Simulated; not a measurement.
Fm IV, 97 electrons, occupied as [Rn] 5f11 (the NIST ground configuration). Calculated with a radial shooting solver on a logarithmic mesh with Libxc functionals: Dirac Kohn-Sham, BP86, spin-unpolarised, spherical densities, finite nucleus; open shells are shared between the two j in proportion to 2j + 1; Fermi nuclear charge, rms radius 5.89 fm (estimated from 0.836 A^(1/3) + 0.57 fm).

Unscreened Slater integrals over Kohn-Sham orbitals (eV). Large and small components are both included.

integral,value
"F0(5f7/2,5f7/2)",22.982
"F2(5f7/2,5f7/2)",11.362
"F4(5f7/2,5f7/2)",7.4086
"F6(5f7/2,5f7/2)",5.4370
"F0(5f7/2,5f5/2)",23.312
"F2(5f7/2,5f5/2)",11.534
"F4(5f7/2,5f5/2)",7.5257
"G2(5f7/2,5f5/2)",11.514
"G4(5f7/2,5f5/2)",7.5152
"G6(5f7/2,5f5/2)",5.5180
"F0(5f7/2,6p3/2)",17.375
"F2(5f7/2,6p3/2)",7.3563
"G2(5f7/2,6p3/2)",4.5034
"G4(5f7/2,6p3/2)",3.3629
"F0(5f7/2,6p1/2)",19.578
"G4(5f7/2,6p1/2)",4.7890
"F0(5f5/2,5f5/2)",23.656
"F2(5f5/2,5f5/2)",11.723
"F4(5f5/2,5f5/2)",7.6572
"F0(5f5/2,6p3/2)",17.500
"F2(5f5/2,6p3/2)",7.2693
"G2(5f5/2,6p3/2)",4.2805
"G4(5f5/2,6p3/2)",3.2224
"F0(5f5/2,6p1/2)",19.761
"G2(5f5/2,6p1/2)",6.3959
"F0(6p3/2,6p3/2)",15.133
"F2(6p3/2,6p3/2)",8.2988
"F0(6p3/2,6p1/2)",16.264
"G2(6p3/2,6p1/2)",8.1414
"F0(6p1/2,6p1/2)",17.840

Cost: the calculation behind this took 0.27 s of wall time on one thread (processor not recorded).
